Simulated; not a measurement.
Reactions of `O=C[BH][GeH3]`.

Isolated molecules relaxed with PBE0-D4/def2-TZVP; ΔE leaves out vibrations. CCSD(T)/CBS adds triple-zeta CCSD(T) − MP2 to the extrapolated MP2 energy (def2 sets, frozen cores). This one scheme is used for every species. Functionals use def2-TZVPP. B3LYP here is the variant with VWN-RPA as its local correlation; programs differ in this. Elements past krypton have def2 core potentials. For Br, Ge, Te outer-core shells are correlated without core-valence functions, which leaves a few kJ/mol of doubt a bond. Scalar relativity is left out up to krypton. Each species was taken in one conformer, which may not be the lowest.

```
                                                                      reaction  ωB97X-V (eV)  PBE-D4 (eV)  B3LYP-D4 (eV)  ωB97M-V (eV)
                      `O=C[BH][GeH3]` + `OC[TeH]` → `[GeH3][O]C[TeH]` + `BC=O`         -0.22        -0.01          -0.19         -0.20
                          `O=C[BH][GeH3]` + `O=CO` → `O=[C](O)[GeH3]` + `BC=O`          0.19         0.27           0.21          0.18
                     `O=C[BH][GeH3]` + `O[SiH3]` → `O[SiH2][BH][GeH3]` + `C=O`          0.17         0.25           0.20          0.20
                              `O=C[BH][GeH3]` + `CCO` → `CC[O][GeH3]` + `BC=O`         -0.28        -0.10          -0.26         -0.26
                                `O=C[BH][GeH3]` + `BS` → `B[S][GeH3]` + `BC=O`         -0.42        -0.34          -0.41         -0.43
                       `O=C[BH][GeH3]` + `C=CBr` → `[GeH3]/[CH]=C\Br` + `BC=O`          0.10         0.19           0.13          0.08
`O=C[BH][GeH3]` + `[F][Al]1[CH2][SiH2]1` → `O=CBF` + `[GeH3][Al]1[CH2][SiH2]1`         -0.04         0.03          -0.03         -0.05
                                 `O=C[BH][GeH3]` + H₂O → `[OH][GeH3]` + `BC=O`         -0.25        -0.07          -0.21         -0.23
```

Q: Give the CCSD(T)/CBS values in the same order. (Estimate.)

A: Computed: -0.17, 0.23, 0.17, -0.22, -0.40, 0.09, 0.00, -0.14 eV.

Largest T1 diagnostic: 0.021, for `BC=O`.

Wall times of runs on species here (3 to 12 atoms): PBE-D4/def2-TZVPP single point (20 runs), 0.25 to 3.7 s each; B3LYP-D4/def2-TZVPP single point (20 runs), 0.25 to 7.5 s each; B97M-V/def2-TZVPP single point (17 runs), 0.55 to 16 s each; wB97M-V/def2-TZVPP single point (20 runs), 0.55 to 19 s each; PBE0-D4/def2-TZVP relaxation (20 runs), 0.8 s to 2.2 min each; PBE0-D4/def2-TZVP vibrational analysis (17 runs), 0.8 s to 3 min each. They ran on 2 to 4 threads of various AMD EPYC, Arm Neoverse and Intel Xeon processors (where recorded). Some hosts were shared, so the times are rough. The program was a development build.
